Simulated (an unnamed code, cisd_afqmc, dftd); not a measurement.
System: SiH3Cl, charge 0, singlet. SiH3Cl (chlorosilane, SMILES [SiH3]Cl).
B3LYP-D3(BJ)/def2-TZVP minimum from the unnamed code:
```xyz
5

Si    -0.9899    -0.0500    -0.0380
Cl     1.0723     0.0541     0.0412
H     -1.3688    -1.0690    -1.0360
H     -1.5103     1.2742    -0.4302
H     -1.4910    -0.4257     1.2983
```
Charge 0, spin multiplicity 1.

Wanted: enthalpy of formation at 298 K (by atomisation, with harmonic B3LYP-D3(BJ) thermal terms and the atoms' measured values of the G2/97 table; no spin-orbit terms), in kcal/mol. Radicals and triplets start from unrestricted determinants; spin-orbit coupling is neglected. Correlated methods leave the cores frozen. Rows without X2C or -DK are non-relativistic. The Monte Carlo rows (phaseless AFQMC, CISD trial, step 0.005/hartree) carry one-sigma bars that omit the constraint's bias. Outlying blocks are dropped, and bars are widened where a walk drifts. Over all cases where full CI ran beside it in this data, AFQMC minus full CI had a median of +0.1 mEh and passed +0.4 mEh in a tenth of the cases. CBS(X,Y): correlation extrapolated as X^-3, Hartree-Fock from the larger set (Q,5: extrapolated as (X+1)exp(-9√X)). A bracket is a step between two methods taken in the basis named. The functionals are non-relativistic, so their misses hold any scalar relativity. Double hybrids freeze cores in their MP2 part. 'core' is core correlation in cc-pwCVTZ (1s frozen past Ne), 'X2C' scalar relativity in cc-pVTZ-DK, both at CCSD(T). For partners of very few electrons the exact lower level stands in for a higher one.

```json
[
 {"level": "HF/cc-pV(5+d)Z", "program": "unnamed code", "enthalpy of formation at 298 K (kcal/mol)": "39.2", "difference against the last row": "74.4"},
 {"level": "HF/CBS(cc-pV(Q+d)Z,cc-pV(5+d)Z)", "program": "unnamed code", "enthalpy of formation at 298 K (kcal/mol)": "39.2", "difference against the last row": "74.4"},
 {"level": "r2SCAN-D3(BJ)/def2-TZVPD", "program": "unnamed code + dftd3", "enthalpy of formation at 298 K (kcal/mol)": "-34.1", "difference against the last row": "1.1"},
 {"level": "B3LYP/def2-TZVPD", "program": "unnamed code", "enthalpy of formation at 298 K (kcal/mol)": "-29.6", "difference against the last row": "5.6"},
 {"level": "r2SCANh-D4/def2-TZVPD", "program": "unnamed code + dftd4", "enthalpy of formation at 298 K (kcal/mol)": "-33.2", "difference against the last row": "2.0"},
 {"level": "B2PLYP-D3(BJ)/def2-TZVPD", "program": "unnamed code + dftd3", "enthalpy of formation at 298 K (kcal/mol)": "-29.7", "difference against the last row": "5.5"},
 {"level": "B2PLYP-D4/def2-TZVPD", "program": "unnamed code + dftd4", "enthalpy of formation at 298 K (kcal/mol)": "-29.2", "difference against the last row": "6.0"},
 {"level": "B2GP-PLYP/def2-TZVPD", "program": "unnamed code", "enthalpy of formation at 298 K (kcal/mol)": "-28.1", "difference against the last row": "7.1"},
 {"level": "MP2/cc-pV(T+d)Z", "program": "unnamed code", "enthalpy of formation at 298 K (kcal/mol)": "-25.5", "difference against the last row": "9.7"},
 {"level": "CCSD/cc-pV(T+d)Z", "program": "unnamed code", "enthalpy of formation at 298 K (kcal/mol)": "-23.0", "difference against the last row": "12.2"},
 {"level": "CCSD(T)/CBS(cc-pV(T+d)Z,cc-pV(Q+d)Z)", "program": "unnamed code", "enthalpy of formation at 298 K (kcal/mol)": "-36.8", "difference against the last row": "-1.6"},
 {"level": "AFQMC/CISD/cc-pV(T+d)Z", "program": "cisd_afqmc", "enthalpy of formation at 298 K (kcal/mol)": "-26.0 ± 0.2", "difference against the last row": "9.2"},
 {"level": "CCSD(T)/CBS(cc-pV(Q+d)Z,cc-pV(5+d)Z) + [AFQMC/CISD - CCSD(T)]/cc-pV(T+d)Z + core + X2C", "program": "unnamed code + cisd_afqmc", "enthalpy of formation at 298 K (kcal/mol)": "-35.4 ± 0.2", "difference against the last row": "-0.2"},
 {"level": "CCSD(T)/CBS(cc-pV(Q+d)Z,cc-pV(5+d)Z) + [CCSDT(Q) - CCSD(T)]/cc-pV(T+d)Z + core + X2C", "program": "unnamed code", "enthalpy of formation at 298 K (kcal/mol)": "-35.2", "difference against the last row": "0.0"}
]
```
